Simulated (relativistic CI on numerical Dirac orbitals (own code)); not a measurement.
**Lr LXXXVII: computed level list**

Computed by Dirac-Coulomb-Breit CI, KLI orbitals optimised for each configuration, model QED, unscaled Slater integrals (own radial code, finite nucleus).

Configuration list (outside the closed core [Ne]): 3s2.3p5, 3s2.3p4.3d, 3s.3p6, 3s.3p5.3d, 3s.3p4.3d2, 3p6.3d, 3s2.3p3.3d.4p, 3s2.3p4.4s, 3s2.3p4.4p, 3s.3p4.3d.4s, 3p6.4s, 3s2.3p4.4d, 3s2.3p4.4f, 3p6.4p, 3s.3p5.4s, 3s.3p5.4p, 3p5.3d.4p, 3s.3p5.4d, 3s.3p5.4f, 3s2.3p4.5s, 3s2.3p3.4s.4p, 3s2.3p4.5p, 3s2.3p4.5d, 3s2.3p4.5f, 3s2.3p4.5g, 3s.3p4.4s2, 3s.3p5.5s, 3s2.3p4.6s, 3s2.3p3.3d2, 3s2.3p2.3d3, 3s.3p3.3d3, 3s2.3p2.3d2.4s, 3s2.3p2.3d2.4p, 3s2.3p2.3d2.4d, 3p5.3d2, 3p4.3d3, 3p4.3d2.4s, 3p4.3d2.4p, 3p4.3d2.4d, 3s2.3p3.3d.4s, 3s.3p3.3d2.4s, 3s2.3p2.3d.4s2, 3s2.3p2.3d.4s.4p, 3s2.3p2.3d.4s.4d, 3p5.3d.4s, 3p4.3d.4s2, 3p4.3d.4s.4p, 3p4.3d.4s.4d, 3s2.3p3.4s2, 3s.3p3.3d.4s2, 3s2.3p2.4s2.4p, 3s2.3p2.4s2.4d, 3s2.3p3.4p2, 3s2.3p2.3d.4p2, 3s.3p3.3d.4p2, 3s2.3p2.4s.4p2, 3s2.3p2.4p3, 3s2.3p2.4p2.4d. Double excitations out of closed p, d and f shells are left out; levels of such configurations are missing from the list, as are those of other unlisted configurations, and high levels can miss mixing partners. These lack a partner that the ground configuration has and come out too high: 3s2.3p4.4f, 3s.3p5.4p, 3s.3p5.4d, 3s.3p5.4f, 3s2.3p4.5s.

The lowest level is 3s2.3p5 2P°_3/2, with 100 % of that term; Hund's rules for 3s2.3p5 give 2P° with J = 3/2, in agreement.

```csv
No.,Configuration,Term,J,E (10³ cm⁻¹),%,Landé g,jj configuration (%)
1,3s2.3p5,2P°,3/2,0.0,100,1.305,3p3/2^3 (100)
2,3s2.3p4.3d,2D,3/2,2935.4,34,1.157,3p3/2^2 3d3/2 (100)
3,3s2.3p4.3d,4D,5/2,3021.7,31,1.125,3p3/2^2 3d3/2 (99)
4,3s2.3p4.3d,4P,1/2,3032.3,53,1.792,3p3/2^2 3d3/2 (100)
5,3s2.3p4.3d,2F,7/2,3033.5,38,1.079,3p3/2^2 3d3/2 (100)
6,3s2.3p4.3d,2D,3/2,3296.0,65,0.811,3p3/2^2 3d3/2 (100)
7,3s2.3p4.3d,2F,7/2,5878.9,49,1.229,3p3/2^2 3d5/2 (100)
8,3s2.3p4.3d,4F,9/2,5894.0,67,1.233,3p3/2^2 3d5/2 (100)
9,3s2.3p4.3d,2P,1/2,6022.9,64,1.055,3p3/2^2 3d5/2 (100)
10,3s2.3p3.3d2,4F°,3/2,6056.6,27,0.884,3p3/2 3d3/2^2 (100)
11,3s2.3p3.3d2,2F°,5/2,6139.7,24,0.964,3p3/2 3d3/2^2 (99)
12,3s2.3p3.3d2,2G°,7/2,6143.1,27,1.008,3p3/2 3d3/2^2 (100)
13,3s2.3p3.3d2,4D°,1/2,6148.8,48,0.215,3p3/2 3d3/2^2 (100)
14,3s2.3p4.3d,2D,5/2,6266.0,56,1.188,3p3/2^2 3d5/2 (100)
15,3s2.3p4.3d,2P,3/2,6350.8,45,1.191,3p3/2^2 3d5/2 (99)
16,3s2.3p4.3d,2D,5/2,6399.2,64,1.190,3p3/2^2 3d5/2 (99)
17,3s2.3p3.3d2,2P°,3/2,6477.6,24,1.312,3p3/2 3d3/2^2 (99)
18,3s2.3p3.3d2,4G°,9/2,8951.8,33,1.151,3p3/2 3d3/2 3d5/2 (100)
19,3s2.3p3.3d2,4F°,7/2,9018.6,22,1.189,3p3/2 3d3/2 3d5/2 (100)
20,3s2.3p3.3d2,4D°,3/2,9167.0,34,1.065,3p3/2 3d3/2 3d5/2 (100)
21,3s2.3p3.3d2,2H°,11/2,9168.3,43,1.112,3p3/2 3d3/2 3d5/2 (99)
22,3s2.3p3.3d2,2F°,5/2,9168.7,24,1.136,3p3/2 3d3/2 3d5/2 (100)
23,3s2.3p3.3d2,4P°,1/2,9173.4,40,1.579,3p3/2 3d3/2 3d5/2 (100)
24,3s2.3p3.3d2,4D°,5/2,9179.4,27,1.329,3p3/2 3d3/2 3d5/2 (100)
25,3s2.3p3.3d2,2F°,7/2,9239.6,31,1.075,3p3/2 3d3/2 3d5/2 (100)
26,3s2.3p2.3d3,4F,3/2,9387.0,32,0.748,3p1/2^2 3d3/2^3 (100)
27,3s2.3p3.3d2,2G°,7/2,9388.7,24,1.099,3p3/2 3d3/2 3d5/2 (99)
28,3s2.3p3.3d2,2D°,5/2,9391.5,26,1.166,3p3/2 3d3/2 3d5/2 (99)
29,3s2.3p3.3d2,2P°,3/2,9443.2,23,1.313,3p3/2 3d3/2 3d5/2 (99)
30,3s2.3p3.3d2,2G°,9/2,9453.2,39,1.062,3p3/2 3d3/2 3d5/2 (100)
31,3s2.3p3.3d2,2D°,3/2,9556.7,26,1.048,3p3/2 3d3/2 3d5/2 (99)
32,3s2.3p3.3d2,2F°,5/2,9625.1,47,0.924,3p3/2 3d3/2 3d5/2 (100)
33,3s2.3p3.3d2,2P°,1/2,9665.2,49,0.657,3p3/2 3d3/2 3d5/2 (99)
34,3s2.3p3.3d2,4G°,11/2,12035.6,44,1.202,3p3/2 3d5/2^2 (99)
35,3s2.3p3.3d2,2D°,5/2,12164.5,31,1.199,3p3/2 3d5/2^2 (100)
36,3s2.3p3.3d2,2F°,7/2,12196.7,32,1.216,3p3/2 3d5/2^2 (100)
37,3s2.3p3.3d2,4F°,9/2,12236.4,42,1.197,3p3/2 3d5/2^2 (100)
38,3s2.3p2.3d3,4F,5/2,12355.3,33,1.047,3p1/2^2 3d3/2^2 3d5/2 (100)
39,3s2.3p3.3d2,2P°,1/2,12407.8,48,0.986,3p3/2 3d5/2^2 (99)
40,3s2.3p2.3d3,4P,3/2,12432.1,19,1.129,3p1/2^2 3d3/2^2 3d5/2 (100)
41,3s2.3p2.3d3,2H,9/2,12462.8,28,1.001,3p1/2^2 3d3/2^2 3d5/2 (100)
42,3s2.3p2.3d3,2G,7/2,12484.3,26,1.009,3p1/2^2 3d3/2^2 3d5/2 (100)
43,3s2.3p2.3d3,4P,1/2,12502.6,31,1.745,3p1/2^2 3d3/2^2 3d5/2 (100)
44,3s2.3p3.3d2,2F°,7/2,12589.7,35,1.171,3p3/2 3d5/2^2 (99)
45,3s2.3p3.3d2,2D°,5/2,12630.7,32,1.145,3p3/2 3d5/2^2 (100)
```

Energies count from the lowest computed level; ° marks odd parity. Filled j subshells are mostly left out of the jj labels.

The mean weight of the leading LS term, summed over parents, in these 45 levels is 39 %, and that of the leading jj configuration (from the same eigenvectors) 100 %, so jj coupling describes them better and the LS labels are nominal.

At this charge energies of transitions that change n are usually good to better than 1 %, and those within a shell (Δn = 0) to a few per cent.

LS names give the leading component of a level, which can be under half, so a name can repeat, a term be missing and a line seem to break the LS rules.

Time and hardware: the run behind this took 15 s on one thread of Arm Neoverse V1. The host was shared with other jobs, which can slow a run.
